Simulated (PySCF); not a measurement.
La(NCS)3 at several levels of theory

Computed with PySCF 2.14.0 (density fitting, no spin-orbit coupling) at the geometry relaxed with PBE:

```xyz
10
La(NCS)3 (singlet)
La    0.0000    0.0000    0.0000
N     2.3251    0.0000    0.0000
C     3.5444    0.0000    0.0000
S     5.1339    0.0000    0.0000
N    -1.1625    2.0136    0.0000
C    -1.7722    3.0695    0.0000
S    -2.5669    4.4461    0.0000
N    -1.1626   -2.0136    0.0000
C    -1.7722   -3.0695    0.0000
S    -2.5670   -4.4460    0.0000
```

```json
{"level": "PBE", "basis": "La lcecp-1-SVP with ECP46, N def2-SVP, C def2-SVP, S def2-SVP", "state": "singlet", "HOMO (eV)": "-6.06", "gap (eV)": "2.57", "charge on La1 (e)": "1.29", "population of f-type functions on La1 (polarisation alone where 4f lies in the core)": "0.07", "dipole about the centre of mass (D)": "0.00", "largest force component (eV/Å)": "0.01"}
{"level": "TPSSh", "basis": "the same", "state": "singlet", "HOMO (eV)": "-6.61", "gap (eV)": "3.50", "charge on La1 (e)": "1.47", "population of f-type functions on La1 (polarisation alone where 4f lies in the core)": "0.07", "dipole about the centre of mass (D)": "0.00", "largest force component (eV/Å)": "0.88"}
{"level": "PBE", "basis": "La lcecp-1-TZVP with ECP46, N def2-TZVP, C def2-TZVP, S def2-TZVP", "state": "singlet", "HOMO (eV)": "-6.20", "gap (eV)": "2.65", "charge on La1 (e)": "1.60", "population of f-type functions on La1 (polarisation alone where 4f lies in the core)": "0.10", "dipole about the centre of mass (D)": "0.00", "largest force component (eV/Å)": "0.74"}
```

In the lcecp rows the 4f levels are missing from HOMO and gap, and the state counts the valence alone.

Charges are Mulliken's, which hang on the basis. The relaxation used the grid (50, 194), these runs (75, 302) or, all-electron (x2c bases, spin-free X2C Hamiltonian), (99, 590).

Q: A further run in the first row's basis gives HOMO (eV) -6.87, gap (eV) 3.74, charge on La1 (e) 1.41, population of f-type functions on La1 (polarisation alone where 4f lies in the core) 0.07, dipole about the centre of mass (D) 0.00, largest force component (eV/Å) 1.19. Which level was it?
A. BP86
B. CAM-B3LYP
C. B3LYP

A: C. The others give HOMO -6.17 eV (BP86); -8.30 eV (CAM-B3LYP).

In the first row's basis the gap widens with exact exchange: 2.6 to 2.8 eV for PBE, BP86 (none); 3.5 to 3.7 eV for TPSSh, B3LYP (a fixed share); 6.1 eV for CAM-B3LYP (rising or full at long range).

A frequency check found unstable modes (1, the lowest at -18 cm⁻¹), so the relaxed geometry is a saddle point, or these are noise.

Timing: 6 timed runs behind this (inputs of 10 atoms) took 7.1 to 26 s of wall time each (median 14 s), on 4 threads of Arm Neoverse V2. The hosts were shared with other jobs.
